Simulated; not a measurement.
Frontier orbitals of CH4FInO2, SMILES `C[O][In]([OH])[F]`.

Total charge 0; spin multiplicity 1. Correlated methods include outer-core shells of In, which these sets cover unevenly. In: def2 effective core potential. The geometry is a stationary point of PBE0-D4/def2-TZVP. It is one conformer, not always the lowest. Basis def2-TZVPP, the Gaussian-basis code of the program.

Orbital energies of one run (eV). Highest occupied ones, from the top: -8.41, -8.73, -9.48, -9.97, -10.87, -10.94, -11.90, -12.66, -12.90, -13.14, -14.17, -19.24, -22.28, -22.48. Empty: -2.16, -0.64, 1.06, 1.10, 2.55, 2.81.

Question: Which functional gave them?
A. r2SCAN0
B. B97M-V
C. B3LYP
D. LDA (SPW92)

Answer: A. HOMO energies: r2SCAN0 -8.41, LDA (SPW92) -6.80, B3LYP -7.96, B97M-V -7.03 eV.

B3LYP here is the variant with VWN-RPA as its local correlation; programs differ in this.

Wall times of runs on this molecule (9 atoms): PBE0-D4/def2-TZVPP single point, 2.9 s; PBE0-D4/def2-TZVP vibrational analysis, 2.3 min. They ran on 4 threads of Arm Neoverse V1. The hosts were shared, so the times are rough. The program was a development build.
